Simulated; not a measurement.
Hs+, configuration [Hg] 5f14 6p5 6d6 7s2 (not the ground configuration).

All-electron calculation, scalar-relativistic Kohn-Sham, PBEsol, spin-polarised, spherical densities, finite nucleus; open shells are filled with parallel spins first (spin-orbit coupling, left out, can overturn this in heavy ions); Fermi nuclear charge, rms radius 5.97 fm (estimated from 0.836 A^(1/3) + 0.57 fm). Program: a radial shooting solver on a logarithmic mesh with Libxc functionals.

Energy parts (eV):
total: -1156860.23
kinetic: 1485530.41
electron-nucleus: -3041313.90
Hartree: 415974.38
exchange-correlation: -17051.12

Orbitals (lengths in bohr, moments of r in powers of bohr):
[
 {"orbital": "1s up", "occ.": "1", "eigenvalue (eV)": "-174084.1", "<r^2>": "0.0001599", "<r>": "0.01051"},
 {"orbital": "1s down", "occ.": "1", "eigenvalue (eV)": "-174084.0", "<r^2>": "0.0001599", "<r>": "0.01051"},
 {"orbital": "2s up", "occ.": "1", "eigenvalue (eV)": "-34819.20", "<r^2>": "0.002335", "<r>": "0.04410"},
 {"orbital": "2s down", "occ.": "1", "eigenvalue (eV)": "-34819.04", "<r^2>": "0.002335", "<r>": "0.04410"},
 {"orbital": "2p up", "occ.": "3", "eigenvalue (eV)": "-26837.59", "<r^2>": "0.002341", "<r>": "0.04359"},
 {"orbital": "2p down", "occ.": "3", "eigenvalue (eV)": "-26837.43", "<r^2>": "0.002341", "<r>": "0.04359"},
 {"orbital": "3s up", "occ.": "1", "eigenvalue (eV)": "-9239.467", "<r^2>": "0.01512", "<r>": "0.1147"},
 {"orbital": "3s down", "occ.": "1", "eigenvalue (eV)": "-9239.378", "<r^2>": "0.01512", "<r>": "0.1147"},
 {"orbital": "3p up", "occ.": "3", "eigenvalue (eV)": "-7097.408", "<r^2>": "0.01764", "<r>": "0.1232"},
 {"orbital": "3p down", "occ.": "3", "eigenvalue (eV)": "-7097.317", "<r^2>": "0.01764", "<r>": "0.1232"},
 {"orbital": "3d up", "occ.": "5", "eigenvalue (eV)": "-5691.576", "<r^2>": "0.01498", "<r>": "0.1133"},
 {"orbital": "3d down", "occ.": "5", "eigenvalue (eV)": "-5691.450", "<r^2>": "0.01498", "<r>": "0.1133"},
 {"orbital": "4s up", "occ.": "1", "eigenvalue (eV)": "-2586.885", "<r^2>": "0.06775", "<r>": "0.2450"},
 {"orbital": "4s down", "occ.": "1", "eigenvalue (eV)": "-2586.723", "<r^2>": "0.06775", "<r>": "0.2450"},
 {"orbital": "4p up", "occ.": "3", "eigenvalue (eV)": "-1892.501", "<r^2>": "0.08401", "<r>": "0.2720"},
 {"orbital": "4p down", "occ.": "3", "eigenvalue (eV)": "-1892.344", "<r^2>": "0.08401", "<r>": "0.2720"},
 {"orbital": "4d up", "occ.": "5", "eigenvalue (eV)": "-1357.110", "<r^2>": "0.09059", "<r>": "0.2809"},
 {"orbital": "4d down", "occ.": "5", "eigenvalue (eV)": "-1356.933", "<r^2>": "0.09058", "<r>": "0.2808"},
 {"orbital": "4f up", "occ.": "7", "eigenvalue (eV)": "-844.5990", "<r^2>": "0.08289", "<r>": "0.2679"},
 {"orbital": "4f down", "occ.": "7", "eigenvalue (eV)": "-844.4307", "<r^2>": "0.08288", "<r>": "0.2679"},
 {"orbital": "5s up", "occ.": "1", "eigenvalue (eV)": "-650.6560", "<r^2>": "0.2655", "<r>": "0.4873"},
 {"orbital": "5s down", "occ.": "1", "eigenvalue (eV)": "-650.2954", "<r^2>": "0.2656", "<r>": "0.4874"},
 {"orbital": "5p up", "occ.": "3", "eigenvalue (eV)": "-422.0449", "<r^2>": "0.3520", "<r>": "0.5601"},
 {"orbital": "5p down", "occ.": "3", "eigenvalue (eV)": "-421.7199", "<r^2>": "0.3519", "<r>": "0.5600"},
 {"orbital": "5d up", "occ.": "5", "eigenvalue (eV)": "-230.8976", "<r^2>": "0.4598", "<r>": "0.6369"},
 {"orbital": "5d down", "occ.": "5", "eigenvalue (eV)": "-230.5233", "<r^2>": "0.4588", "<r>": "0.6363"},
 {"orbital": "5f up", "occ.": "7", "eigenvalue (eV)": "-55.7391", "<r^2>": "0.7535", "<r>": "0.8009"},
 {"orbital": "5f down", "occ.": "7", "eigenvalue (eV)": "-54.9069", "<r^2>": "0.7403", "<r>": "0.7947"},
 {"orbital": "6s up", "occ.": "1", "eigenvalue (eV)": "-117.6137", "<r^2>": "1.169", "<r>": "1.024"},
 {"orbital": "6s down", "occ.": "1", "eigenvalue (eV)": "-115.9193", "<r^2>": "1.155", "<r>": "1.018"},
 {"orbital": "6p up", "occ.": "3", "eigenvalue (eV)": "-59.8703", "<r^2>": "1.847", "<r>": "1.284"},
 {"orbital": "6p down", "occ.": "2", "eigenvalue (eV)": "-57.2342", "<r^2>": "1.829", "<r>": "1.277"},
 {"orbital": "6d up", "occ.": "5", "eigenvalue (eV)": "-16.2129", "<r^2>": "4.102", "<r>": "1.886"},
 {"orbital": "6d down", "occ.": "1", "eigenvalue (eV)": "-13.4305", "<r^2>": "4.429", "<r>": "1.949"},
 {"orbital": "7s up", "occ.": "1", "eigenvalue (eV)": "-16.8855", "<r^2>": "7.146", "<r>": "2.526"},
 {"orbital": "7s down", "occ.": "1", "eigenvalue (eV)": "-14.9834", "<r^2>": "7.720", "<r>": "2.621"},
 {"orbital": "7p up", "occ.": "0", "eigenvalue (eV)": "-7.5971", "<r^2>": "14.86", "<r>": "3.625"},
 {"orbital": "7p down", "occ.": "0", "eigenvalue (eV)": "-6.7643", "<r^2>": "16.73", "<r>": "3.843"}
]

The highest occupied level is 6d down at -13.431 eV. The density falls to 0.001 e/bohr^3 at r = 4.26 bohr.

Timing: the calculation behind this took 0.56 s (wall time) on one thread (processor not recorded).
